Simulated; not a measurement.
The astatine anion At- inside a hard spherical wall (all orbitals vanish at R), configuration held at [Rn] and not refilled when levels cross. All-electron calculation, scalar-relativistic Kohn-Sham, LDA (Slater exchange, VWN5 correlation), spin-polarised, spherical densities, finite nucleus; Fermi nuclear charge, rms radius 5.5391 fm. Program: a radial shooting solver on a logarithmic mesh with Libxc functionals. Eigenvalues in eV for spin up, with the zero of energy where the potential of the charges vanishes at infinity; a dash marks a level that is unbound or too diffuse for the functional's potential to be trusted. A positive occupied level is held by the wall or, in an anion where self-interaction has pushed it up, behind a barrier. The pressure on the wall is -dE/dV.

R (bohr),E (hartree),kinetic (hartree),e(5p),e(5d),e(6s),e(6p),"e(7s, empty)","e(6d, empty)",pressure (GPa)
15,-22848.1598,26076.259,-109.47,-32.311,-12.426,-0.182,2.835,4.039,0.000227
12,-22848.1595,26076.261,-109.44,-32.277,-12.394,-0.153,3.366,5.100,0.00416
10,-22848.1581,26076.271,-109.32,-32.166,-12.291,-0.062,4.065,6.170,0.0353
7,-22848.1308,26076.431,-108.26,-31.118,-11.369,0.796,7.415,9.451,1.41
6,-22848.0766,26076.713,-106.98,-29.860,-10.309,1.857,10.776,11.959,5.90
5,-22847.8995,26077.554,-104.23,-27.184,-8.105,4.276,18.048,16.730,29.1
3.5,-22846.2782,26084.316,-92.224,-15.826,2.153,17.262,55.279,38.630,531
3,-22844.0528,26093.019,-82.642,-6.952,12.018,30.305,90.300,58.777,1760
2.5,-22838.1767,26115.222,-65.353,9.292,33.826,58.826,160.56,99.457,7150
2,-22819.7874,26180.424,-30.690,44.667,92.601,132.61,321.20,193.64,37900

Run times: 10 timed runs behind this took 0.28 to 0.34 s of wall time each (median 0.29 s), on one thread (processor not recorded).
